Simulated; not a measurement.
Reaction (silylene loss): `C=CCN[SiH3]` → `C=CCN` + `[SiH2]`

Isolated molecules relaxed with PBE0-D4/def2-TZVP; ΔE leaves out vibrations. CCSD(T)/CBS adds triple-zeta CCSD(T) − MP2 to the extrapolated MP2 energy (def2 sets, frozen cores). This one scheme is used for every species. DFT in def2-TZVPP. B3LYP here is the variant with VWN-RPA as its local correlation; programs differ in this. Each species was taken in one conformer, which may not be the lowest.

```json
{"level": "LDA (SPW92)", "ΔE (eV)": "3.27"}
{"level": "r2SCANh-D4", "ΔE (eV)": "3.19"}
{"level": "BHLYP-D4", "ΔE (eV)": "3.08"}
{"level": "CAM-B3LYP-D4", "ΔE (eV)": "3.05"}
{"level": "revPBE", "ΔE (eV)": "2.69"}
{"level": "PBE0", "ΔE (eV)": "2.98"}
{"level": "B3LYP", "ΔE (eV)": "2.81"}
{"level": "MP2/def2-TZVPP", "ΔE (eV)": "3.14"}
```

**Question.** What does CCSD(T)/CBS give? (Estimate.)

**Answer.** The program gave: +2.97 eV. The listed levels differ from it by 0.30, 0.22, 0.11, 0.08, -0.28, 0.01, -0.16, 0.17 eV.

Largest T1 diagnostic among the species: 0.014.

Leaving LDA and LC-ωPBE aside and taking each functional with its dispersion term where it has one, the values, not all of them listed here, spread over 0.36 eV, from BLYP-D4 to r2SCAN0-D4. LDA lies +0.40 eV from PBE without D4. The D4 term adds +0.15 eV with B3LYP and +0.08 eV with PBE0; it sums over pairs of atoms, weighted by their polarisabilities, and B3LYP, whose exchange is more repulsive, gets the larger term. From PBE to PBE0 (25 % exact exchange), in def2-TZVPP and without D4, ΔE moves by +0.11 eV.

CCSD(T)/CBS has its own doubt, a few kJ/mol and more with outer-core shells, so smaller differences from it don't rank the levels.

Wall-clock times of runs on species here (3 to 14 atoms): BLYP-D4/def2-TZVPP single point (3 runs), 0.25 to 2.9 s each; BHLYP-D4/def2-TZVPP single point (3 runs), 0.3 to 4.3 s each; B3LYP-D4/def2-TZVPP single point (3 runs), 0.3 to 7.5 s each; r2SCANh-D4/def2-TZVPP single point (3 runs), 0.5 to 7.5 s each; PBE0-D4/def2-TZVP relaxation (3 runs), 1.3 to 67 s each; PBE0-D4/def2-TZVP vibrational analysis (3 runs), 0.9 s to 4.2 min each. They ran on 2 to 4 threads (processor not recorded). The program was a development build.
